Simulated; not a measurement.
Reactions of C$_{2}$H$_{7}$BS, SMILES `CB(C)S`.

Program: an electronic-structure code. Geometries: PBE0-D4/def2-TZVP. ΔE: electronic, gas phase. CCSD(T)/CBS is the MP2 limit (def2-TZVPP, def2-QZVPP) plus CCSD(T) − MP2 in def2-TZVPP, frozen cores. This one scheme is used for every species, atoms too. Functionals use def2-TZVPP. Open shells (•) are unrestricted, without spin–orbit coupling. Spin–orbit coupling would lower the free atoms: a little for B, C, S. One conformer a species, not always the lowest.

```csv
reaction,PBE-D4 (eV),ωB97M-V (eV),MP2/CBS(def2) (eV),ωB97X-V (eV)
`CB(C)S` → `C[B]S`• + `[CH3]`•,4.53,4.72,4.79,4.68
`CB(C)S` + H₂O → `CB(C)O` + H₂S,-0.45,-0.56,-0.42,-0.55
`CB(C)S` + `N[SiH3]` → `CB(C)N[SiH3]` + H₂S,-0.32,-0.40,-0.35,-0.38
`CB(C)S` + H₂S → `CB(S)S` + CH₄,-0.82,-0.74,-0.83,-0.75
`CB(C)S` + H• → `[CH2]B(C)S`• + H₂,-0.25,-0.26,-0.07,-0.23
`CB(C)S` → `[CH2]` (triplet) + `CBS`,5.06,5.02,5.14,5.08
`CB(C)S` → B• + 2 C• + 7 H• + S•,43.57,43.09,43.15,42.96
`CB(C)S` → `[CH2]B(C)S`• + H•,4.29,4.45,4.49,4.44
`CB(C)S` + NH₃ → `CB(N)S` + CH₄,-1.10,-1.13,-1.12,-1.13
```

Task: Give the CCSD(T)/CBS values in the same order. (Best estimate.)

Result: Computed: 4.64, -0.48, -0.39, -0.76, -0.29, 4.99, 42.76, 4.48, -1.10 eV.

Largest T1 diagnostic: 0.015, for `[CH2]B(C)S`•.

Wall times of runs on species here (2 to 15 atoms): PBE0-D4/def2-TZVPP single point (16 runs), 0.05 to 4.1 s each; MP2/def2-QZVPP single point (7 runs), 10 to 42 s each. They ran on 2 to 4 threads of AMD EPYC 7R13 or Arm Neoverse V2 (where recorded). Some hosts were shared with other jobs. The program was a development build.
